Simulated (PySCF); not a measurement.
H3Cl2GaN (SMILES [NH3]->[Ga+]([Cl])[Cl]), charge +1, singlet, at a GFN2-xTB geometry (such geometries of metal compounds can be far from the true shape); PBE/3-21G (PySCF).

This input is right and runs as meant.

PySCF was given this input:
```python
from pyscf import gto, scf, dft

mol = gto.M(
    atom='''
Ga
Cl 1 2.059740
Cl 1 2.059594 2 145.597901
N  1 2.183438 3 107.296297 2 -179.485142
H  4 1.026692 1 111.348890 3 99.387296
H  4 1.025909 5 107.086190 1 122.709425
H  4 1.026206 6 107.752450 5 -114.493272
''',
    basis='3-21g',
    charge=1,
    verbose=3,
)

mf = dft.RKS(mol)
mf.xc = 'pbe'
mf.kernel()
mf.analyze()
```

It converges to -2886.72487 Eh.

Edit:
```diff
 mf.xc = 'pbe'
+mf.grids.level = 0
 mf.kernel()
```

Task: What happens when this is run?

Result: grids.level = 0 is too coarse. The run ends without an error, but with the wrong result: -2886.64466 Eh against -2886.72487 Eh for the correct input (50.33 kcal/mol). Signs: electrons on the grid 74.002 in place of 74.000.

Edit:
```diff
 mf.xc = 'pbe'
+mf.max_cycle = 2
 mf.kernel()
```

Task: Predict the outcome of the edited job.

Result: max_cycle is too small for the SCF. The run doesn't converge: `SCF not converged.`.
